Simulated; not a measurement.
Species: Sc+. Configuration: [Ar] 4s2 (not the ground configuration). Calculated with a radial shooting solver on a logarithmic mesh with Libxc functionals: non-relativistic Kohn-Sham, r2SCAN, spin-polarised, spherical densities, point nucleus; meta-GGA in the generalised Kohn-Sham scheme.

Normalised radial functions P(r) = r R(r), r in bohr:

r             2p       3s      3d
0.002398  0.0016   0.0459  0.0000
0.003577  0.0035   0.0667  0.0000
0.005336  0.0077   0.0958  0.0000
0.007897  0.0165   0.1341  0.0000
0.01178   0.0353   0.1837  0.0001
0.01758   0.0739   0.2401  0.0003
0.02622   0.1506   0.2914  0.0008
0.03912   0.2940   0.3105  0.0024
0.05789   0.5339   0.2556  0.0070
0.08636   0.9004   0.0783  0.0194
0.1288    1.3455  -0.2208  0.0503
0.1922    1.6954  -0.5079  0.1186
0.2867    1.6824  -0.5007  0.2472
0.4277    1.1972   0.0040  0.4417
0.633     0.5467   0.7415  0.6589
0.9444    0.1342   1.0829  0.7994
1.409     0.0136   0.7412  0.7362
2.102     0.0004   0.2462  0.5022
3.135     0.0000   0.0361  0.2521
4.64      0.0000   0.0019  0.0804
6.923     0.0000   0.0000  0.0115
10.33     0.0000   0.0000  0.0005

2p: eigenvalue -406.17 eV, 0 radial nodes, <r> = 0.308 bohr, 90 % of the charge inside 0.507 bohr. 3s: eigenvalue -69.028 eV, 2 radial nodes at r = 0.0972, 0.427 bohr, <r> = 1.07 bohr, 90 % of the charge inside 1.59 bohr. 3d (empty): eigenvalue -14.081 eV, 0 radial nodes, <r> = 1.49 bohr, 90 % of the charge inside 2.55 bohr.

Timing: the run behind this took 0.1 s of wall time on one thread (processor not recorded).
